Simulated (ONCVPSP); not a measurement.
# Logarithmic derivatives: Ga (Z = 31), ONCV

```
Element                 : Ga (Z = 31)
Generator               : ONCVPSP 4.0.1
Type                    : optimised norm-conserving Vanderbilt (ONCV)
Functional              : PBE
Relativity              : fully relativistic
Frozen core             : [Ne]
Valence charge          : 21
Reference configuration : 3s2 3p6 3d10 4s2 4p1
Partial waves           : 3s+4s: rc 1.25 bohr, ncon 3, nbas 7, qcut 10.4 1/bohr, 2 projectors; 3p+4p: rc 1.15 bohr, ncon 4, nbas 7, qcut 12.2 1/bohr, 3 projectors, debl 3.6 Ha; 3d: rc 1.15 bohr, ncon 3, nbas 7, qcut 14.4 1/bohr, local
Local potential         : the d channel
Core correction         : Teter function, fcfact 3.7, rcfact 1.65
```

Open shells are filled in proportion to 2j + 1.

The phase is arctan(r·R′/R) of the radial function R(r), unwrapped; energies in Ha, scanned from -7 to 5 Ha. A pole is an energy at which the radial function vanishes at the test radius. The pseudo phase is shifted by a multiple of π to meet the all-electron one at the reference energy, and phase errors are pseudo minus all-electron; the curves can meet again beyond the range given. Levels narrower than the energy grid can be missing from the lists of poles.

```tsv
channel	radius (bohr)	reference energy (Ha)	poles, all-electron	poles, pseudo	unbroken range about the reference energy with phases within 0.05 rad	phase error 1 Ha above the reference energy (rad)
s	1.27	-0.33	-5.09	-5.09	the whole range	+0.006
p3/2	1.17	-0.09	-2.84	-2.84	the whole range	+0.000
p1/2	1.17	-0.10	-3.01	-3.01	the whole range	+0.000
d5/2	1.17	-0.70	0.26	0.34	-1.5 to 1.1	+0.019
d3/2	1.17	-0.71	0.23	0.34	-1.3 to 1.0	+0.026
```

Note: ghosts flagged at negative energy: s at -394.4 eV; no localised positive-energy state flagged. A true bound ghost makes a file unfit for plane-wave use. The potential misses its own reference levels by up to 0.3 eV.

Phases in the s channel:

| E (Ha) | all-electron | pseudo |
| --- | --- | --- |
| -6.96 | 1.096 | 1.108 |
| -6.64 | 0.999 | 1.013 |
| -6.32 | 0.793 | 0.811 |
| -6.00 | 0.168 | 0.192 |
| -5.68 | -0.976 | -0.973 |
| -5.36 | -1.425 | -1.425 |
| -5.04 | -1.591 | -1.590 |
| -4.72 | -1.679 | -1.677 |
| -4.40 | -1.736 | -1.734 |
| -4.08 | -1.780 | -1.778 |
| -3.76 | -1.818 | -1.815 |
| -3.44 | -1.852 | -1.849 |
| -3.12 | -1.886 | -1.883 |
| -2.80 | -1.921 | -1.918 |
| -2.48 | -1.958 | -1.956 |
| -2.16 | -2.000 | -1.998 |
| -1.84 | -2.048 | -2.046 |
| -1.52 | -2.104 | -2.103 |
| -1.20 | -2.172 | -2.171 |
| -0.88 | -2.256 | -2.256 |
| -0.56 | -2.363 | -2.363 |
| -0.24 | -2.499 | -2.499 |
| 0.08 | -2.675 | -2.674 |
| 0.40 | -2.894 | -2.891 |
| 0.72 | -3.148 | -3.141 |
| 1.04 | -3.412 | -3.400 |
| 1.36 | -3.652 | -3.636 |
| 1.68 | -3.850 | -3.831 |
| 2.00 | -4.006 | -3.986 |
| 2.32 | -4.127 | -4.106 |
| 2.64 | -4.221 | -4.199 |
| 2.96 | -4.295 | -4.273 |
| 3.28 | -4.354 | -4.333 |
| 3.60 | -4.403 | -4.382 |
| 3.92 | -4.444 | -4.422 |
| 4.24 | -4.479 | -4.457 |
| 4.56 | -4.508 | -4.486 |
| 4.88 | -4.534 | -4.511 |

The ONCVPSP run behind this took 4.9 s of wall time on one thread (processor not recorded).
